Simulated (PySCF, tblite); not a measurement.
Isomers of [C6H9F3P]+ (charge +1). Calculated harmonic vibrations of the isolated species, GFN2-xTB (tblite), most abundant isotopes, no scaling. The method is semi-empirical: single wavenumbers can be off by several per cent or more. Modes of hydrogen on phosphorus can be 10 to 20 % off. One conformer each.

Electronic energies: PBE0/pcSseg-1 single points on the GFN2-xTB geometries (PySCF, gas phase).

| SMILES | electronic energy, lowest = 0 (kcal/mol) |
| --- | --- |
| C=C[P@@H+](CC)C(F)=C(F)F | 43.2 |
| CC(C)[P@H+]1C=C1C(F)(F)F | 42.7 |
| CC1=C(C(F)(F)F)CC[PH2+]1 | 0.0 |

How do GFN2-xTB zero-point energies change the relative energies?

```csv
SMILES,ZPE (kcal/mol),of it from modes above 1550 cm⁻¹,electronic (kcal/mol),"with ZPE, lowest = 0 (kcal/mol)",lowest mode (cm⁻¹),rings
CC1=C(C(F)(F)F)CC[PH2+]1,84.8,39.2,0.0,0.0,9i,1
CC(C)[P@H+]1C=C1C(F)(F)F,84.3,40.4,42.7,42.1,12,1
C=C[P@@H+](CC)C(F)=C(F)F,84.0,42.8,43.2,42.4,19,0
```

The zero-point energies span 0.8 kcal/mol, from `C=C[P@@H+](CC)C(F)=C(F)F` to `CC1=C(C(F)(F)F)CC[PH2+]1`. Slightly imaginary modes are left out of the zero-point energy: `CC1=C(C(F)(F)F)CC[PH2+]1` 9.1i cm⁻¹. The order is unchanged.

And how do the electronic energies of GFN2-xTB itself compare?

`CC1=C(C(F)(F)F)CC[PH2+]1` 0.0; `CC(C)[P@H+]1C=C1C(F)(F)F` 56.8; `C=C[P@@H+](CC)C(F)=C(F)F` 39.9 kcal/mol, lowest = 0. Against the energies above, taken from the same isomer `CC1=C(C(F)(F)F)CC[PH2+]1`, the largest difference is 14.1 kcal/mol.

Wall time of the runs with 19 atoms in the input, where recorded: PBE0/pcSseg-1 NMR shielding in PySCF (3 runs), 43 s to 2.1 min each. They ran on one thread of Arm Neoverse V1 or Intel Xeon Platinum 8488C (where recorded). Each time covers all that its run computed. Some hosts were shared with other jobs.
